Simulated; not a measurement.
PBE against PBE0 for [C3H9O3Si]+. Each level is taken at its own relaxed geometries (where no basis is named, def2-SVP; DFT functionals carry a dispersion term only where D3 is named).

The structure compared is the lowest at PBE0 among those that both levels reach and that pass the checks made (modes over 15 cm⁻¹, clear bonding, no singlet with degenerate open orbitals and, where defined, T1 under 0.022 for singlets or 0.03 for open shells and <S²> within 0.1 of the pure value). Its geometry at PBE0:

```xyz
16

C     -0.7300     2.7035    -0.1044
O      0.1307     1.5672     0.0700
Si     0.0001     0.0001     0.0002
O      1.2570    -0.9074     0.2731
C      2.6412    -0.7161     0.6043
O     -1.3872    -0.6595    -0.3436
C     -1.9112    -1.9874    -0.5000
H     -1.7508     2.3885    -0.3567
H     -0.7267     3.2701     0.8348
H     -0.3099     3.3177    -0.9101
H      2.8830     0.3519     0.6821
H      2.8269    -1.2201     1.5607
H      3.2397    -1.1864    -0.1855
H     -2.7165    -2.1156     0.2336
H     -2.3181    -2.0662    -1.5155
H     -1.1280    -2.7403    -0.3429
```
Charge +1, spin multiplicity 1.

```json
[
 {"quantity": "mean C–H bond of the singlet (Å)", "PBE": "1.106", "r2SCAN": "1.097", "PBE0": "1.097", "PBE − PBE0": "+0.009"},
 {"quantity": "mean O–C bond of the singlet (Å)", "PBE": "1.453", "r2SCAN": "1.449", "PBE0": "1.436", "PBE − PBE0": "+0.017"},
 {"quantity": "mean O–Si bond of the singlet (Å)", "PBE": "1.595", "r2SCAN": "1.579", "PBE0": "1.574", "PBE − PBE0": "+0.021"},
 {"quantity": "highest mode of the singlet (cm⁻¹)", "PBE": "3122", "r2SCAN": "3207", "PBE0": "3220", "PBE − PBE0": "-99"},
 {"quantity": "harmonic zero-point energy of the singlet (kcal/mol)", "PBE": "78.55", "r2SCAN": "80.92", "PBE0": "81.44", "PBE − PBE0": "-2.89"}
]
```

Singlets are unrestricted at PBE, r2SCAN, PBE0. Only some starts were tried; other isomers or loose complexes may lie lower. Multiplicity 3 is left out (unconverged or unlike at the two levels, or too high above the lowest end found). Modes are matched by rank, not by symmetry. 

PBE0 is itself an approximate functional, so these are differences between two approximations. Differences are taken before rounding.
Bonds are judged by distance (1.2 times the sum of covalent radii, 1.32 for bridging hydrogen, 1.5 where pieces are held stiffly; atoms across a flat four-ring of two O, N, S or halogen bridges, and doubly bridged s-block atoms, are not joined).
